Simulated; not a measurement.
Kinetic energies: the exact non-interacting value of the Kohn-Sham orbitals and orbital-free approximations, as 100 (|E| - |E exact|)/|E exact|, negative where the magnitude is too small. Species: Sb [Kr] 4d10 5s2 5p3; Li+ [He]; In+ [Kr] 4d10 5s2. All-electron calculation, non-relativistic Kohn-Sham, r2SCAN, spin-polarised, spherical densities, point nucleus; meta-GGA in the generalised Kohn-Sham scheme. Program: a radial shooting solver on a logarithmic mesh with Libxc functionals. Every spin shell is full or empty, so the densities are truly spherical. Functionals are evaluated on that one density, not self-consistently.

| functional | Sb | Li+ | In+ |
|---|---|---|---|
| exact (hartree) | 6313.61 | 7.24545 | 5740.13 |
| Thomas-Fermi | -5.25 | -9.78 | -5.31 |
| TF + vW | +36.05 | +90.22 | +36.55 |
| TF + vW/9 | -0.66 | +1.33 | -0.66 |
| Perdew 92 | -0.65 | +1.35 | -0.65 |
| Pearson | -0.90 | -3.56 | -0.90 |
| LKT | +19.07 | +60.68 | +19.37 |
| PG1 | +14.98 | +53.15 | +15.23 |
| DePristo-Kress | -0.08 | +1.30 | -0.07 |
| Ernzerhof | -0.38 | +4.89 | -0.38 |

Timing: 3 timed runs behind this needed 0.06 to 0.19 s of wall time each, on one thread (processor not recorded).
